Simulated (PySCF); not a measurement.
The vertical singlet excitations below were computed for one of the candidates. Theory: TDDFT CAM-B3LYP/def2-SVPD, vertical, gas phase, core orbitals frozen in the response in PySCF 2.14.0, density-fitted response routines. Geometries: PBE0-D3(BJ)/def2-SVP, one conformer each.

```json
{"state": "S1", "E (eV)": "5.47", "f": "0.0008", "main configurations (H = HOMO, L = LUMO)": "H→L (73%), H-1→L (17%)"}
{"state": "S2", "E (eV)": "6.22", "f": "0.0091", "main configurations (H = HOMO, L = LUMO)": "H-1→L (52%), H→L (13%)"}
{"state": "S3", "E (eV)": "6.45", "f": "0.0090", "main configurations (H = HOMO, L = LUMO)": "H→L+2 (38%), H→L+3 (14%), H→L+1 (10%)"}
{"state": "S4", "E (eV)": "6.56", "f": "0.238", "main configurations (H = HOMO, L = LUMO)": "H→L+1 (37%), H→L+2 (18%), H-1→L+1 (16%)"}
{"state": "S5", "E (eV)": "6.70", "f": "0.080", "main configurations (H = HOMO, L = LUMO)": "H-1→L+1 (40%), H→L+1 (15%), H→L+4 (9%)"}
{"state": "S6", "E (eV)": "6.83", "f": "0.0040", "main configurations (H = HOMO, L = LUMO)": "H-1→L+2 (28%), H-1→L (14%), H→L+3 (12%)"}
{"state": "S7", "E (eV)": "6.83", "f": "0.0069", "main configurations (H = HOMO, L = LUMO)": "H→L+3 (24%), H-2→L (16%), H-1→L+2 (15%)"}
{"state": "S8", "E (eV)": "7.01", "f": "0.040", "main configurations (H = HOMO, L = LUMO)": "H→L+4 (22%), H-2→L (15%), H-1→L+5 (12%)"}
{"state": "S9", "E (eV)": "7.09", "f": "0.016", "main configurations (H = HOMO, L = LUMO)": "H-1→L+4 (26%), H-1→L+5 (16%), H-1→L+2 (14%)"}
{"state": "S10", "E (eV)": "7.14", "f": "0.026", "main configurations (H = HOMO, L = LUMO)": "H-1→L+3 (49%), H-1→L+5 (14%), H→L+3 (10%)"}
```

Question: Which structure fits? All have the formula C5H15NSi2.
A. `CC/C=C\[SiH2]N[SiH2]C`
B. `CC(C)[Si@@H]1CC[SiH2]N1`
C. `C/C=C\C[SiH2][SiH2]NC`

Answer: C. Its S1, at 5.47 eV, is the lowest among the candidates; the nearest of the others has S1 at 6.06 eV. S1 is HOMO→LUMO (73%), HOMO-1→LUMO (17%). Löwdin shares by element: HOMO nitrogen 38%, silicon 18%, carbon 7% or more (atoms not listed hold the other 37%); LUMO silicon 39%, carbon 8% or more, hydrogen 8% or more (atoms not listed hold the other 45%). At the same level the other candidates give, for their lowest levels:
- `CC/C=C\[SiH2]N[SiH2]C`: 6.06 eV (f 0.024); 6.50 eV (f 0.009); 6.67 eV (f 0.523); 7.15 eV (f 0.020); 7.23 eV (f 0.002); T1 4.10 eV; HOMO -8.45, LUMO 0.69 eV
- `CC(C)[Si@@H]1CC[SiH2]N1`: 6.31 eV (f 0.006); 6.91 eV (f 0.021); 7.28 eV (f 0.011); 7.33 eV (f 0.006); 7.54 eV (f 0.024); T1 6.01 eV; HOMO -8.37, LUMO 1.12 eV

The values belong to the conformer `[CH3:1]/[CH:2]=[CH:3]\[CH2:4][SiH2:5][SiH2:6][NH:7][CH3:8]`: C2–C3–C4–Si5 -98°, C3–C4–Si5–Si6 64°, C4–Si5–Si6–N7 179°, Si5–Si6–N7–C8 -53°.
Triplets come from the Tamm–Dancoff approximation.

Time and hardware: 3 timed runs behind this (TDDFT CAM-B3LYP/def2-SVPD; inputs of 23 atoms) took 3.1 to 13 min of wall time each, on one thread of AMD EPYC 9R45 or Arm Neoverse N1. The hosts were shared, so the times are rough.
